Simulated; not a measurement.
All-electron atom: Am III in [Rn] 5f7. Calculated with a radial shooting solver on a logarithmic mesh with Libxc functionals: Dirac Kohn-Sham, PBE, spin-unpolarised, spherical densities, finite nucleus; open shells fill j = l - 1/2 first; Fermi nuclear charge, rms radius 5.9048 fm. Some entries of the table are withheld. Estimate them.

orbital,occ.,eigenvalue (eV),r(max) (bohr)
1s1/2,2,-125090.0,(1)
2s1/2,2,-23661.11,(2)
2p1/2,2,-22870.53,0.03266
2p3/2,4,-18376.41,0.04199
3s1/2,2,-6042.915,0.1307
3p1/2,2,-5676.100,0.1206
3p3/2,4,-4631.909,0.1391
3d3/2,4,-4046.610,0.1067
3d5/2,6,-3838.576,0.1115
4s1/2,2,-1576.705,0.2903
4p1/2,2,-1408.419,0.2858
4p3/2,4,-1131.790,0.3212
4d3/2,4,-862.9616,(3)
4d5/2,6,-812.6110,(4)
4f5/2,6,-458.7808,0.2688
4f7/2,8,-445.2990,0.2732
5s1/2,2,-363.4182,0.5981
5p1/2,2,-296.2726,0.6131
5p3/2,4,-228.3495,0.6855
5d3/2,4,-129.6165,0.7348
5d5/2,6,-119.5142,0.7581
6s1/2,2,-63.7639,1.270
6p1/2,2,-44.3503,(5)
6p3/2,4,-33.7539,(6)
5f5/2,6,-16.2422,(7)
5f7/2,1,-15.0839,(8)
7s1/2,0,-14.7268,3.124
6d3/2,0,(9),2.189
6d5/2,0,(10),2.295

Answer. 
(1) 1s1/2 r(max) (bohr): 0.007664
(2) 2s1/2 r(max) (bohr): 0.04622
(3) 4d3/2 r(max) (bohr): 0.3084
(4) 4d5/2 r(max) (bohr): 0.3184
(5) 6p1/2 r(max) (bohr): 1.384
(6) 6p3/2 r(max) (bohr): 1.591
(7) 5f5/2 r(max) (bohr): 0.9507
(8) 5f7/2 r(max) (bohr): 0.9709
(9) 6d3/2 eigenvalue (eV): -13.5070
(10) 6d5/2 eigenvalue (eV): -12.8266

The calculation behind this took 0.23 s (wall time) on one thread (processor not recorded).
